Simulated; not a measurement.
Reactions of `CN(C)B[SiH3]`.

Gas-phase electronic energies from the program, PBE0-D4/def2-TZVP geometries. CBS: MP2 limit from def2 TZ/QZ plus the TZ coupled-cluster correction, frozen cores. This one scheme is used for every species. Functionals use def2-TZVPP. For Br outer-core shells are correlated without core-valence functions, which leaves a few kJ/mol of doubt a bond. Scalar relativity is left out up to krypton. Each species was taken in one conformer, which may not be the lowest.

```json
{"reaction": "`CN(C)B[SiH3]` + `CSCN` → `NCS[SiH3]` + `CBN(C)C`", "PBE0-D4 (eV)": "-1.00", "CCSD(T)/CBS(def2) (eV)": "-1.04"}
{"reaction": "`CN(C)B[SiH3]` + HCl → `[SiH3]BCl` + `CNC`", "PBE0-D4 (eV)": "0.70", "CCSD(T)/CBS(def2) (eV)": "0.73"}
{"reaction": "`CN(C)B[SiH3]` + `NCN[SiH3]` → `NC([SiH3])N[SiH3]` + `BN(C)C`", "PBE0-D4 (eV)": "0.16", "CCSD(T)/CBS(def2) (eV)": "0.12"}
{"reaction": "`CN(C)B[SiH3]` + `O[SiH2][SiH2]O` → `O[SiH2][SiH2]O[SiH3]` + `BN(C)C`", "PBE0-D4 (eV)": "-1.09", "CCSD(T)/CBS(def2) (eV)": "-1.24"}
{"reaction": "`CN(C)B[SiH3]` + `C=CN(C)[SiH3]` → `CN([SiH3])B[SiH3]` + `C=CN(C)C`", "PBE0-D4 (eV)": "0.16", "CCSD(T)/CBS(def2) (eV)": "0.18"}
{"reaction": "`CN(C)B[SiH3]` + `CBN[SiH3]` → `CBN([SiH3])[SiH3]` + `BN(C)C`", "PBE0-D4 (eV)": "-0.45", "CCSD(T)/CBS(def2) (eV)": "-0.57"}
{"reaction": "`CN(C)B[SiH3]` + `CO[SiH](Br)O[SiH3]` → `[SiH3]O[SiH](Br)O[SiH3]` + `CBN(C)C`", "PBE0-D4 (eV)": "-2.08", "CCSD(T)/CBS(def2) (eV)": "-2.23"}
{"reaction": "`CN(C)B[SiH3]` + `C[SiH2]O` → `C[SiH2]OB[SiH3]` + `CNC`", "PBE0-D4 (eV)": "0.30", "CCSD(T)/CBS(def2) (eV)": "0.30"}
{"reaction": "`CN(C)B[SiH3]` + `BOCF` → `BOC(F)B[SiH3]` + `CNC`", "PBE0-D4 (eV)": "1.90", "CCSD(T)/CBS(def2) (eV)": "1.89"}
{"reaction": "`CN(C)B[SiH3]` + `NB(F)F` → `CN(C)BN` + `FB(F)[SiH3]`", "PBE0-D4 (eV)": "0.39", "CCSD(T)/CBS(def2) (eV)": "0.39"}
```

Largest T1 diagnostic: 0.014, for `BOC(F)B[SiH3]`.

Wall times of runs on species here (2 to 15 atoms): PBE0-D4/def2-TZVPP single point (26 runs), 0.2 to 9.5 s each on 2 to 4 threads, plus one NVIDIA H100 GPU for 4 of the runs; PBE0-D4/def2-TZVP vibrational analysis (19 runs), 1.5 s to 5 min each on 2 to 4 threads, plus one NVIDIA H100 GPU for 2 of the runs. They ran on various AMD EPYC, Arm Neoverse and Intel Xeon processors (where recorded). Some hosts and some GPUs were shared, and the program was a development build.
